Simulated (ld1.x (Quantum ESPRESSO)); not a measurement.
## A failed generation for neptunium

Input:

```
&input
   title='Np', zed=93., rel=1, dft='PBE', iswitch=3,
   config='[Rn] 5f4 6d1 7s1.75 7p0.25',
   nld=4, rlderiv=4.55, eminld=-2.0, emaxld=5.0, deld=0.02
 /
 &inputp
   pseudotype=2, tm=.true., lloc=0,
   nlcc=.false.,
   file_pseudopw='Np.UPF', file_wfcaegen='ae.wfc', file_wfcncgen='nc.wfc', file_beta='beta', file_chi='chi'
 /
4
7P  2  1   0.25   0.00  4.20  4.20  0.0
6D  3  2   1.00   0.00  3.00  3.00  0.0
5F  4  3   4.00   0.00  1.25  1.25  0.0
7S  1  0   1.75   0.00  2.45  2.45  0.0
 &test
   configts(1)='5f4 6d1 7s1.75 7p0.25'
 /
```

```bash
ld1.x < Np.in > Np.out
```

End of the output:

```
     s(6P/6P) =  1.000000  <r> =   1.7800  <r2> =    3.5683  r(max) =   1.5760
     s(5F/5F) =  1.000000  <r> =   1.4085  <r2> =    2.4925  r(max) =   1.0176
     s(6D/6D) =  1.000000  <r> =   3.2082  <r2> =   12.4148  r(max) =   2.3511
     s(7S/7S) =  1.000000  <r> =   3.9752  <r2> =   17.8844  r(max) =   3.4209
     s(7P/7P) =  1.000000  <r> =   6.0381  <r2> =   42.0366  r(max) =   4.9155

     ------------------------ End of All-electron run ------------------------

     Computing logarithmic derivative in   4.53203

 %%%%%%%%%%%%%%%%%%%%%%%%%%%%%%%%%%%%%%%%%%%%%%%%%%%%%%%%%%%%%%%%%%%%%%%%%%%%%%
     Error in routine run_pseudo (1):
     Errors in PS-KS equation
 %%%%%%%%%%%%%%%%%%%%%%%%%%%%%%%%%%%%%%%%%%%%%%%%%%%%%%%%%%%%%%%%%%%%%%%%%%%%%%

     stopping ...
```

Task: Why did it fail, and what change makes it run?

Result: The run stopped because the pseudo-atom solver did not find the valence states with the expected number of nodes, which is the usual sign of a ghost state. A run that differs only in the following succeeds: functional LDA (PZ). Other answers can fit too; this one was computed.

Of two timed runs behind this (1 unconverged or failed), the shorter lasted 0.48 s of wall time and the longer 3.3 s, on one thread (processor not recorded). Quantum ESPRESSO was version 7.5.
